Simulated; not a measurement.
The krypton ion Kr2+, configuration [Ar] 3d10 4s2 4p3 4d1 (not the ground configuration). Method: scalar-relativistic Kohn-Sham, exchange-only LDA, spin-unpolarised, spherical densities, finite nucleus; Fermi nuclear charge, rms radius 4.1884 fm; computed with a radial shooting solver on a logarithmic mesh with Libxc functionals.

Local quantities along the radius. ELF = 1/(1 + alpha^2) is the electron localisation function; alpha = (tau - tau_W)/tau_unif compares the Pauli kinetic energy density with that of the uniform gas. tau is taken from the large components.

```
   r/bohr * ELF (the largest magnitude, 1, reaches the edge; | marks zero)
 0.003709 |                                                      *
 0.004249 |                                                      *
 0.004907 |                                                      *
 0.005622 |                                                      *
 0.006493 |                                                      *
 0.007439 |                                                      *
 0.008591 |                                                      *
 0.009843 |                                                      *
  0.01128 |                                                      *
  0.01302 |                                                      *
  0.01492 |                                                      *
  0.01723 |                                                      *
  0.01974 |                                                     *
   0.0228 |                                                     *
  0.02612 |                                                    *
  0.02993 |                                                  *
  0.03456 |                                              *
   0.0396 |                                       *
  0.04573 |                             *
  0.05239 |                    *
  0.06051 |                *
  0.06932 |                *
  0.07942 |                    *
  0.09172 |                            *
   0.1051 |                                    *
   0.1214 |                                         *
    0.139 |                                          *
   0.1606 |                                        *
    0.184 |                                  *
   0.2108 |                       *
   0.2434 |              *
   0.2789 |              *
   0.3221 |                     *
    0.369 |                               *
   0.4261 |                                       *
   0.4882 |                                          *
   0.5593 |                                         *
    0.646 |                                     *
   0.7401 |                            *
   0.8547 |                *
   0.9792 |          *
    1.131 |            *
    1.296 |                     *
    1.484 |                                *
    1.714 |                                    *
    1.964 |                                *
    2.268 |                      *
    2.599 |           *
    3.001 |    *
    3.438 | *
    3.939 |*
    4.549 *
    5.212 *
    6.019 *
    6.896 *
    7.964 *
    9.125 *
```

On this mesh the ELF has minima near r = 0.061, 0.28, 0.98 bohr, which separate the shells, and maxima near 0.14 (0.79), 0.49 (0.77), 1.7 (0.67).

The calculation behind this took 0.08 s (wall time) on one thread (processor not recorded).
